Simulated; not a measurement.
Values are calculated unless marked as measured or tabulated.
All-electron atom: At+ in [Xe] 4f14 5d9 6s2 6p5 (not the ground configuration). Level of theory: Dirac Kohn-Sham, PBE, spin-unpolarised, spherical densities, finite nucleus; open shells fill j = l - 1/2 first; Fermi nuclear charge, rms radius 5.5391 fm (a radial shooting solver on a logarithmic mesh with Libxc functionals).

Normalised radial functions P(r) = r R(r) (large component), r in bohr:

```
   r/bohr * 5d5/2, o 6s1/2 (the largest magnitude, 1.08, reaches the edge; | marks zero, & curves that meet)
 0.003112                             * o
 0.004217                             * o
  0.00567                             *  o
 0.007684                             * o
  0.01041                             * o
  0.01411                             *o
  0.01898                             o*
  0.02572                           o |*
  0.03485                         o   |  *
  0.04724                         o   |    *
  0.06402                            o|       *
  0.08607                             |  o      *
   0.1167                             |    o   *
   0.1581                             |  &
   0.2143                       * o   |
   0.2881               *     o       |
   0.3904                  *        o |
   0.5291                             |   *    o
   0.7171                             |         o         *
   0.9718                          o  |                          *
    1.307            o                |                     *
    1.771        o                    |           *
      2.4              o              |   *
    3.252                       o     |*
    4.373                           o *
    5.926                             &
    8.032                             &
```

5d5/2: eigenvalue -51.198 eV, 2 radial nodes at r = 0.176, 0.495 bohr, <r> = 1.12 bohr, 90 % of the charge inside 1.66 bohr. 6s1/2: eigenvalue -29.653 eV, 5 radial nodes at r = 0.0177, 0.0715, 0.184, 0.411, 0.927 bohr, <r> = 1.88 bohr, 90 % of the charge inside 2.70 bohr.

Time and hardware: the run behind this took 0.14 s (wall time) on one thread (processor not recorded).
